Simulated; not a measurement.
A nudged elastic band was laid between two geometries of a periodic cell of 19 atoms, Th16H2N (surface Th(110), adsorbate NH2).

Computed with DFT PBEsol, scalar-relativistic, plane waves, PAW. Settings: cutoff 420 eV, k mesh 2x3x1, gaussian smearing 0.05 eV, no spin polarisation.

* movable images: 5
* climbing image: yes
* spring: 2.0 eV/Å²
* optimiser: quadratic models (default)
* start path: straight line
* force threshold: 0.05 eV/Å
* iteration limit: 56
* end points: relaxed
* atoms held: 1 to 4

Image 0:

```xyz
19
Lattice="10.1600 0.0000 0.0000 0.0000 7.1842 0.0000 0.0000 0.0000 16.3882" Properties=species:S:1:pos:R:3
Th 2.540 1.796 1.000
Th 7.620 1.796 1.000
Th 2.540 5.388 1.000
Th 7.620 5.388 1.000
Th 0.000 0.003 2.565
Th 5.080 -0.023 2.490
Th -0.001 3.588 2.566
Th 5.080 3.611 2.491
Th 2.589 1.791 4.338
Th 7.571 1.793 4.340
Th 2.573 5.384 4.349
Th 7.588 5.385 4.350
Th 0.001 -0.070 5.954
Th 5.079 0.005 5.869
Th 0.002 3.656 5.953
Th 5.078 3.583 5.870
N 0.001 5.384 7.707
H 0.832 5.385 8.317
H -0.829 5.383 8.318
```

Image 6:

```xyz
19
Lattice="10.1600 0.0000 0.0000 0.0000 7.1842 0.0000 0.0000 0.0000 16.3882" Properties=species:S:1:pos:R:3
Th 2.540 1.796 1.000
Th 7.620 1.796 1.000
Th 2.540 5.388 1.000
Th 7.620 5.388 1.000
Th -0.001 -0.004 2.566
Th 5.080 0.019 2.491
Th 0.000 3.595 2.565
Th 5.080 3.569 2.490
Th 2.573 1.792 4.349
Th 7.588 1.793 4.350
Th 2.589 5.384 4.338
Th 7.571 5.385 4.340
Th 0.002 0.063 5.953
Th 5.078 -0.009 5.870
Th 0.001 3.522 5.954
Th 5.079 3.597 5.869
N 0.001 8.976 7.707
H 0.832 8.977 8.317
H -0.829 8.975 8.318
```

Task: What changes between the two ends?

Result: The atom that moves furthest is H18, by 3.59 Å; four of its nearest neighbours are N17 1.03, H19 1.66, Th13 3.04, Th15 3.04 Å at the first end and N17 1.03, H19 1.66, Th15 3.04, Th13 3.04 Å at the last.

Task: What energy profile does the band end with?

Result: The forces met the threshold. The highest image is number 3 of 0 to 6, 0.59 eV above the ends, which have the same energy within 2 meV. By the program's own check the climbing image is of a kind that is not told: the force calls were inconclusive, a negative curvature could not be distinguished from the path's own, the only one lies far off the path, or fixed occupations may fill a level only in part (lowest curvatures found: -0.06 and 0.18 eV/Å²). Limits of this set-up: coarse k mesh, thin slab, slab without dipole correction, odd electron count without spin.

```tsv
image	path coordinate (Å)	energy (eV)
0	0.00	0.00
1	1.15	0.15
2	2.29	0.53
3	3.44	0.59
4	4.60	0.54
5	5.77	0.17
6	6.93	0.00
```

Task: What is the geometry of the highest image?

Result: 
```xyz
19
Lattice="10.1600 0.0000 0.0000 0.0000 7.1842 0.0000 0.0000 0.0000 16.3882" Properties=species:S:1:pos:R:3
Th 2.540 1.796 1.000
Th 7.620 1.796 1.000
Th 2.540 5.388 1.000
Th 7.620 5.388 1.000
Th -0.001 0.000 2.626
Th 5.080 0.000 2.483
Th 0.000 3.592 2.519
Th 5.080 3.592 2.489
Th 2.579 1.819 4.335
Th 7.581 1.819 4.336
Th 2.579 5.365 4.335
Th 7.581 5.365 4.336
Th 0.001 0.000 6.044
Th 5.079 0.000 5.865
Th 0.001 3.593 5.857
Th 5.079 3.592 5.872
N 0.001 7.179 8.273
H 0.832 7.155 8.874
H -0.829 7.155 8.874
```

The band took 9 iterations and about 50 core-minutes.

Run time: 17 min on 4 threads of Intel(R) Xeon(R) 6975P-C (Granite Rapids), on a shared host, peak memory 6.3 GiB.
